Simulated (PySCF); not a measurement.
# Finite-field polarisability of Ta+ (tantalum, charge +1)

[Xe] 4f14 5d3 6s1, high-spin 5F determinant. Computed with PySCF 2.14 in x2c-TZVPPall with one added diffuse shell each of s, p, d, f type (12s8p8d4f1g, 113 functions), with scalar relativity by spin-free X2C-1e. Frozen: [Xe] 4f14. Energy changes in a uniform field (μhartree):

```
axis  F (au)        HF       MP2      CCSD   CCSD(T)
   x  0.0019   -95.612   -91.327   -91.780   -91.758
   x  0.0038  -382.510  -365.407  -367.215  -367.128
   z  0.0019   -95.612   -91.327   -91.780   -91.758
   z  0.0038  -382.510  -365.407  -367.215  -367.128
```

By symmetry the remaining axis equals x.

(1) Derive α along x at CCSD(T) from the two fields.

(2) And the mean polarisability at each level?

Spin-orbit coupling, absent here, splits the open shell strongly.

## Answers

(1) With ΔE = −αF²/2 − γF⁴/24, α = −(16 ΔE(F) − ΔE(2F))/(6F²) = 50.83 bohr³.

(2) The components xx, yy, zz at CCSD(T) are 50.83, 50.83, 50.83, the third axis being equal by symmetry to one of the two computed. Means: HF 52.97, MP2 50.59, CCSD 50.84, CCSD(T) 50.83 bohr³.
